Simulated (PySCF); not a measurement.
# SiGeH8N4O2

SiGeH8N4O2 is a molecule drawn as a unit of a network glass or zeolite (built as: Si Ge, NH2 ends, O bridges), neutral, singlet. The structure, one conformer, was relaxed in the gas phase by PBE0-D3(BJ)/def2-SVP. No frequency run checks that it is a minimum.

SMILES: N[Si]1(N)[O][Ge]([NH2])([NH2])[O]1

```tsv
atom	x (Å)	y (Å)	z (Å)
N1	-1.996	1.847	0.451
Ge2	-1.231	0.231	0.260
N3	-2.514	-1.005	0.501
O4	-0.148	0.231	-1.187
Si5	1.192	-0.223	-0.250
N6	2.500	0.832	0.026
N7	1.830	-1.645	-0.938
O8	0.258	-0.247	1.166
H9	-1.411	2.643	0.222
H10	-2.513	2.007	1.309
H11	-2.201	-1.969	0.540
H12	-3.348	-0.913	-0.068
H13	3.224	0.988	-0.662
H14	2.438	1.571	0.714
H15	1.250	-2.263	-1.489
H16	2.658	-2.096	-0.573
```

Shieldings: GIAO PBE0/pcSseg-1. Shifts are against computed references at the same level: H TMS (σ 31.27 ppm), Si TMS (σ 352.0 ppm). Core levels by delta-SCF with SCAN, pcX-2 on the ionised atom and pcseg-1 elsewhere, spin-free X2C (2p3/2 is the spin-free 2p value less a third of a first-order spin-orbit splitting); from the vacuum level, for chosen atoms.

Question: Give the shieldings and core levels atom by atom.

Answer: 
| atoms | bonded to | σ (ppm) | δ (ppm) | core level (eV) |
| --- | --- | --- | --- | --- |
| N1 N3 | 1 Ge + 2 H | 241.8 | - | 1s 404.80 |
| Ge2 | 2 N + 2 O | 1286.6 | - | - |
| O4 O8 | 1 Ge + 1 Si | 183.8 | - | 1s 536.50 |
| Si5 | 2 N + 2 O | 389.7 | -37.8 | 2p3/2 107.24 |
| N6 N7 | 1 Si + 2 H | 237.3 | - | 1s 404.52 |
| H9 H11 | 1 N | 30.64 | 0.63 | - |
| H10 H12 | 1 N | 30.45 | 0.82 | - |
| H13 H16 | 1 N | 30.51 | 0.75 | - |
| H14 H15 | 1 N | 30.48 | 0.79 | - |

Values are those of this one static structure; atoms that internal rotation interchanges would show their mean in an NMR spectrum.

Question: Which of N1, N6 holds its core electrons tightest, and by how much against the loosest?

Answer: N1 (bonded to 1 Ge + 2 H), by 0.29 eV over N6 (bonded to 1 Si + 2 H).

Question: By CAM-B3LYP/def2-SVPD (TDDFT singlets, Tamm-Dancoff triplets, ionisation by delta-SCF), where does absorption start, and what does vertical ionisation take?

Answer: The lowest singlet lies at 6.59 eV (f 0.084), the strongest of the first 6 at 7.00 eV (f 0.125), the lowest triplet at 6.19 eV; vertical ionisation takes 9.77 eV.

Shieldings and excitations lack spin-orbit coupling, which matters at and next to atoms heavier than Zn.

The 3 runs behind this took 7.6 min in all, one thread each of AMD EPYC 7R43 64-Core on a shared host, launched as `OMP_NUM_THREADS=1 python cluster_run.py task.json out`.
